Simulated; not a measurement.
Frontier orbitals of C2H7NSe (`CC(N)[SeH]`).

```xyz
11

C     0.7431   -0.7340   -0.2900
C    -0.5211    0.0503   -0.0029
N    -0.6819    0.5161    1.3524
Se   -0.6339    1.6889   -1.1073
H     1.6284   -0.1226   -0.0988
H     0.7826   -1.6138    0.3614
H     0.7823   -1.0795   -1.3254
H    -1.3997   -0.5463   -0.2541
H     0.1602    0.9759    1.6780
H    -0.8883   -0.2544    1.9762
H     0.0283    1.1195   -2.2896
```

The species carries charge 0 and has multiplicity 1. Correlated methods include outer-core shells of Se, which these sets cover unevenly. Scalar relativity is left out up to krypton. All single points use the PBE0-D4/def2-TZVP geometry. It is one conformer, not always the lowest. Basis def2-TZVPP, the Gaussian-basis code of the program.

Orbital energies of one run (eV). Highest occupied ones, from the top: -5.60, -6.30, -7.85, -9.19, -9.73, -10.78, -11.02, -11.66, -13.20, -15.58, -17.93, -19.96, -24.24, -54.65. Empty: -0.52, 0.35, 0.83, 1.48, 1.57, 2.35.

Which functional gave them?
A. B97M-V
B. HSE06 (plane-wave form)
C. PBE
D. LC-ωPBE

A. HOMO energies: B97M-V -5.60, HSE06 -6.01, LC-ωPBE -9.09, PBE -5.24 eV.

LC-ωPBE has ω = 0.4 bohr⁻¹.

Wall-clock times of runs on this molecule (11 atoms): LC-wPBE/def2-TZVPP single point, 2.1 s; PBE0-D4/def2-TZVPP single point, 2.3 s; B97M-V/def2-TZVPP single point, 7.5 s; PBE0-D4/def2-TZVP relaxation, 22 s; PBE0-D4/def2-TZVP vibrational analysis, 1.9 min. They ran on 4 threads of Arm Neoverse V2. The hosts were shared, so the times are rough. The program was a development build.
